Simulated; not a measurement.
The structure below was handed to an optimiser as a first guess. [SnH2(OH)3]−, start shape: square pyramidal, H at the apex, trans H/O, O/O.

```xyz
9

Sn     0.2864     0.0406     0.2592
H      0.2864     0.0406     1.9679
H      1.9578     0.0406    -0.0961
O      0.2864     2.0561    -0.1692
H      0.2864     2.2743    -1.1144
O     -1.7291     0.0406    -0.1692
H     -1.9473     0.0406    -1.1144
O      0.2864    -1.9749    -0.1692
H      0.2864    -2.5586     0.6054
```
Charge -1, spin multiplicity 1.

**Question.** What does the optimisation end at, by PBE-D3(BJ)/def2-TZVPD with def2 ECPs, restricted?

**Answer.** After 20 energy evaluations the energy has fallen by 16.8 kcal/mol and the intended bonds are there, in a shape that is trigonal bipyramidal, trans O/O. The end point (C1): minimum.

Final distances Sn1–H2 1.760 Å, Sn1–H3 1.746 Å, Sn1–O4 2.100 Å, Sn1–O6 2.051 Å, Sn1–O8 2.154 Å; angles at Sn1 84, 86, 91, 91, 92, 96, 117, 119, 124, 170°.

Bonds are judged by distance (1.2 times the sum of covalent radii, 1.32 for bridging hydrogen, 1.5 where pieces are held stiffly; atoms across a flat four-ring of two O, N, S or halogen bridges, and doubly bridged s-block atoms, are not joined).
